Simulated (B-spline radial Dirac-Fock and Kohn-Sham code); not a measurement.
**Muonic X-ray lines of ²⁷⁰Bh**

Nucleus: ²⁷⁰Bh, Gaussian distribution, rms radius 5.9733 fm (empirical formula).

Input of the calculation (task.json; shells as n, l, electrons):

```json
{"items": [{
  "Z": 107,
  "q": 0,
  "cfg": [[1, 0, 2], [2, 0, 2], [2, 1, 6], [3, 0, 2], [3, 1, 6], [3, 2, 10], [4, 0, 2], [4, 1, 6], [4, 2, 10], [4, 3, 14], [5, 0, 2], [5, 1, 6], [5, 2, 10], [5, 3, 14], [6, 0, 2], [6, 1, 6], [6, 2, 5], [7, 0, 2]],
  "A": 270,
  "rrms": 5.9733,
  "do": "muonic",
  "nuclei": [[270, 270.133366, 5.9733, "empirical formula", "gauss"]]
}]}
```

Launch: `python xray2_run.py task.json out`

These are calculated numbers from an atomic code on a B-spline grid; the model is the Dirac equation of a negative muon with reduced mass in the field of a spherical finite nucleus, with the Uehling potential to all orders; nuclear polarisation, deformation, hyperfine structure, self-energy, higher-order vacuum polarisation, relativistic recoil and electron screening are left out. For strongly deformed nuclei the low levels mix with nuclear rotations, which this model lacks.

| transition | energy (keV) | point nucleus, no QED (keV) |
| --- | --- | --- |
| 2p3/2 → 1s1/2 | 7821 | 31250 |
| 2p1/2 → 1s1/2 | 7482 | 29210 |
| 3p3/2 → 1s1/2 | 11850 | 35860 |
| 3d5/2 → 2p3/2 | 3848 | 4741 |
| 3d3/2 → 2p1/2 | 4073 | 6646 |
| 4f7/2 → 3d5/2 | 1600 | 1608 |
| 4f5/2 → 3d3/2 | 1687 | 1717 |
| 5g9/2 → 4f7/2 | 740.1 | 736.0 |
| 6h11/2 → 5g9/2 | 399.4 | 397.6 |

The 2p fine-structure splitting is 338.5 keV, and 2s lies 2111 keV above 2p1/2.
